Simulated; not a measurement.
Reactions of `[NH2][GeH2][Si](N)(O)O`.

Gas-phase electronic energies from the program, PBE0-D4/def2-TZVP geometries. CCSD(T)/CBS is the MP2 limit (def2-TZVPP, def2-QZVPP) plus CCSD(T) − MP2 in def2-TZVPP, frozen cores. This one scheme is used for every species, atoms too. Functionals use def2-TZVPP. No spin–orbit coupling; open shells (•) take unrestricted orbitals. Spin–orbit coupling would lower the free atoms: a little for O, Si; clearly for Ge. Bonds to Ge are less sure, by a few kJ/mol each and by 10 to 20 or more in all where they break to atoms, as the def2 sets lack core-valence functions. Scalar relativity is left out up to krypton. One conformer a species, not always the lowest.

```csv
reaction,CCSD/CBS(def2) (kJ/mol),HF/CBS(def2) (kJ/mol),MP2/CBS(def2) (kJ/mol),ωB97M-V (kJ/mol)
`[NH2][GeH2][Si](N)(O)O` + `OBF` → `[NH2][GeH2][O]BF` + `N[SiH](O)O`,-48,-75,-49,-46
`[NH2][GeH2][Si](N)(O)O` + `NCN` → `N[CH2][GeH2][NH2]` + `N[Si](N)(O)O`,-111,-117,-116,-106
`[NH2][GeH2][Si](N)(O)O` + `C[SiH](N)N` → `C[SiH](N)[GeH2][NH2]` + `N[Si](N)(O)O`,-17,-16,-17,-17
`[NH2][GeH2][Si](N)(O)O` → `[NH2][GeH]` + `N[SiH](O)O`,78,54,90,76
`[NH2][GeH2][Si](N)(O)O` + H₂ → `[NH2][GeH2][SiH](N)O` + H₂O,90,87,98,96
`[NH2][GeH2][Si](N)(O)O` → Ge• + 8 H• + 2 N• + 2 O• + Si•,4859,3345,5014,4920
`[NH2][GeH2][Si](N)(O)O` + H₂ → `N[SiH](O)O` + `[NH2][GeH3]`,-21,-54,-12,-17
`[NH2][GeH2][Si](N)(O)O` + H₂O → `N[Si](O)(O)O` + `[NH2][GeH3]`,-119,-152,-115,-120
`[NH2][GeH2][Si](N)(O)O` + CH₃OH → `CO[Si](N)(O)O` + `[NH2][GeH3]`,-121,-149,-119,-120
`[NH2][GeH2][Si](N)(O)O` → `[GeH2]` + `N[Si](N)(O)O`,89,51,110,85
```

(1) Give the CCSD(T)/CBS values in the same order. (An estimate is asked.)

Largest T1 diagnostic: 0.015, for `[NH2][GeH]`.

Answers

(1) The calculation gave: -46, -108, -17, 82, 93, 4938, -15, -114, -117, 97 kJ/mol.

Wall-clock times of runs on species here (2 to 15 atoms): PBE0-D4/def2-TZVPP single point (18 runs), 0.05 to 4.7 s each on 2 to 4 threads, plus one NVIDIA H100 GPU for 4 of the runs; PBE0-D4/def2-TZVP vibrational analysis (13 runs), 0.15 s to 2.2 min each on 2 to 4 threads. They ran on various AMD EPYC and Arm Neoverse processors (where recorded). Some hosts and some GPUs were shared, so the times are rough. The program was a development build.
